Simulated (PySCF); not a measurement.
The same groups moved round the core (naphthalene chloro+silyl). Isolated molecules, 0 K electronic values unless said otherwise. Strings in code marks are SMILES.

The HOMO from two functionals at the same geometries (PBE0-D4/def2-SVP), both in PySCF: PBE-D3(BJ)/def2-TZVP and B3LYP-D3(BJ)/def2-TZVP. B3LYP has the VWN-RPA correlation part, as in Gaussian. 

```json
[
 {"species": "`c1c(Cl)c2c(cccc2)cc1[SiH3]`", "PBE-D3(BJ)/def2-TZVP (eV)": "-5.66", "B3LYP-D3(BJ)/def2-TZVP (eV)": "-6.32"},
 {"species": "`[SiH3]c1cc(Cl)cc2ccccc12`", "PBE-D3(BJ)/def2-TZVP (eV)": "-5.73", "B3LYP-D3(BJ)/def2-TZVP (eV)": "-6.40"},
 {"species": "`c1cccc2c1cc(c(c2)Cl)[SiH3]`", "PBE-D3(BJ)/def2-TZVP (eV)": "-5.70", "B3LYP-D3(BJ)/def2-TZVP (eV)": "-6.37"},
 {"species": "`c12ccc([SiH3])cc2cccc1Cl`", "PBE-D3(BJ)/def2-TZVP (eV)": "-5.66", "B3LYP-D3(BJ)/def2-TZVP (eV)": "-6.32"},
 {"species": "`[SiH3]c1ccc2cc(Cl)ccc2c1`", "PBE-D3(BJ)/def2-TZVP (eV)": "-5.74", "B3LYP-D3(BJ)/def2-TZVP (eV)": "-6.40"},
 {"species": "`[SiH3]c1ccc2ccccc2c1Cl`", "PBE-D3(BJ)/def2-TZVP (eV)": "-5.64", "B3LYP-D3(BJ)/def2-TZVP (eV)": "-6.31"},
 {"species": "`[SiH3]c1cccc2c(Cl)cccc12`", "PBE-D3(BJ)/def2-TZVP (eV)": "-5.67", "B3LYP-D3(BJ)/def2-TZVP (eV)": "-6.34"},
 {"species": "`[SiH3]c1cccc2cc(Cl)ccc12`", "PBE-D3(BJ)/def2-TZVP (eV)": "-5.75", "B3LYP-D3(BJ)/def2-TZVP (eV)": "-6.42"},
 {"species": "`[SiH3]c1cccc2ccc(Cl)cc12`", "PBE-D3(BJ)/def2-TZVP (eV)": "-5.74", "B3LYP-D3(BJ)/def2-TZVP (eV)": "-6.41"},
 {"species": "`[SiH3]c1cccc2cccc(Cl)c12`", "PBE-D3(BJ)/def2-TZVP (eV)": "-5.62", "B3LYP-D3(BJ)/def2-TZVP (eV)": "-6.29"}
]
```

Over these rows, drawn at random from the members with no instability flagged (it was tested for open shells, ions and some series alone), PBE minus B3LYP-D3(BJ): mean +0.67 eV, from +0.67 eV to +0.67 eV.
